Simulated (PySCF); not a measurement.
C4H9O (SMILES C[CH]CCO), doublet, at a GFN2-xTB geometry. Base run: DF-BLYP/6-311++G** in PySCF.

PySCF was given this input:
```python
from pyscf import gto, scf, dft
import numpy

mol = gto.Mole()
mol.atom = '''
    C     2.28811243    0.28616206   -0.31558826
    C     1.27190503   -0.39460311    0.51432212
    C    -0.07710560   -0.69778091    0.00075619
    C    -1.05991591    0.48761313    0.19867728
    O    -2.36912995    0.17508575   -0.20083533
    H     2.12752838    0.08732122   -1.37406883
    H     2.26006560    1.37510735   -0.17521720
    H     3.29349426   -0.03604893   -0.04225704
    H     1.44207918   -0.46003843    1.57560189
    H    -0.03540307   -0.92334365   -1.07001179
    H    -0.50525951   -1.55761326    0.52308445
    H    -0.68271558    1.36377800   -0.34726979
    H    -1.12567067    0.73855423    1.25909235
    H    -2.35905463   -0.07674966   -1.13127557
'''
mol.basis = '6-311++g**'
mol.spin = 1
mol.verbose = 4
mol.build()
print('smallest overlap eigenvalue', numpy.linalg.eigvalsh(mol.intor('int1e_ovlp'))[0])

mf = dft.UKS(mol)
mf.xc = 'blyp'
mf = mf.density_fit(auxbasis='def2-universal-jkfit')
mf.kernel()
mf.analyze()
```

Variants of this job, named by their change (a `remove_linear_dep_` row with threshold t calls `scf.addons.remove_linear_dep_(mf, threshold=t, lindep=t)`, so `lindep`, which decides whether the removal is switched on, takes the same value):

```json
[
 {"change": "base", "ΔE vs base (µEh)": "0.0", "basis functions": "173", "orbitals kept": "173", "dipole (D)": "1.69", "SCF cycles": "12", "outcome": "converged"},
 {"change": "remove_linear_dep_ threshold = 1e-3", "ΔE vs base (µEh)": "-", "basis functions": "173", "orbitals kept": "-", "dipole (D)": "-", "SCF cycles": "50", "outcome": "not converged"},
 {"change": "remove_linear_dep_ threshold = 1e-6", "ΔE vs base (µEh)": "0.0", "basis functions": "173", "orbitals kept": "173", "dipole (D)": "1.69", "SCF cycles": "12", "outcome": "converged"},
 {"change": "cart = on", "ΔE vs base (µEh)": "-3831", "basis functions": "178", "orbitals kept": "178", "dipole (D)": "1.69", "SCF cycles": "12", "outcome": "converged"},
 {"change": "remove_linear_dep_ threshold = 1e-5", "ΔE vs base (µEh)": "0.0", "basis functions": "173", "orbitals kept": "173", "dipole (D)": "1.69", "SCF cycles": "12", "outcome": "converged"},
 {"change": "remove_linear_dep_ threshold = 1e-4", "ΔE vs base (µEh)": "-", "basis functions": "173", "orbitals kept": "-", "dipole (D)": "-", "SCF cycles": "50", "outcome": "not converged"},
 {"change": "remove_linear_dep_ threshold = 1e-8", "ΔE vs base (µEh)": "0.0", "basis functions": "173", "orbitals kept": "173", "dipole (D)": "1.69", "SCF cycles": "12", "outcome": "converged"},
 {"change": "remove_linear_dep_ threshold = 1e-2", "ΔE vs base (µEh)": "-", "basis functions": "173", "orbitals kept": "-", "dipole (D)": "-", "SCF cycles": "50", "outcome": "not converged"}
]
```

Open shells are given as the SCF converged; they aren't shown to be the lowest states, and a large step between rows can be another state.
